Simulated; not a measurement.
The numbers below are computed, except where a source is named.
All-electron atom: the astatine anion At- in [Rn].

Level of theory: scalar-relativistic Kohn-Sham, r2SCAN, spin-polarised, spherical densities, finite nucleus; meta-GGA in the generalised Kohn-Sham scheme; Fermi nuclear charge, rms radius 5.5391 fm; Watson sphere of charge +1 and radius 3.27 bohr (a radial shooting solver on a logarithmic mesh with Libxc functionals).

Energy parts (eV; the electron-nucleus part includes the sphere):
total: -622841.17
kinetic: 710304.06
electron-nucleus: -1559980.47
Hartree: 238046.68
exchange-correlation: -11211.44

Orbitals (lengths in bohr, moments of r in powers of bohr):
orbital  occ.  eigenvalue (eV)   <1/r>      <r^2>      <r>
1s          2        -95970.74   107.2  0.0003253  0.01529
2s          2        -17430.26   25.23   0.004910  0.06430
2p          6        -14826.03   21.86   0.004237  0.05883
3s          2        -4264.743   9.353    0.03146   0.1658
3p          6        -3522.881   8.381    0.03291   0.1684
3d         10        -2798.136   7.832    0.02733   0.1529
4s          2        -1011.198   4.038     0.1487   0.3632
4p          6        -767.2575   3.615     0.1710   0.3880
4d         10        -493.9085   3.256     0.1902   0.4062
4f         14        -195.4231   2.881     0.2073   0.4179
5s          2        -188.6683   1.733     0.7002   0.7911
5p          6        -118.4458   1.494     0.9037   0.8963
5d         10         -39.5322   1.169      1.456    1.125
6s          2         -19.4237  0.6464      4.539    2.002
6p          6          -6.9520  0.4710      8.322    2.694

The highest occupied level is 6p at -6.952 eV. The electron density at the nucleus is 3.805e+06 e/bohr^3 (large components only). Summed over all electrons, <r^2> = 87.09 bohr^2, which gives a Langevin (diamagnetic) susceptibility term of -69 x 10^-6 cm^3/mol. The density falls to 0.001 e/bohr^3 at r = 4.83 bohr.

Run on one thread of a shared host, so times are rough (Arm Neoverse V2): 0.23 s of CPU time, 0.23 s wall, 10 iterations on 2440 mesh points.
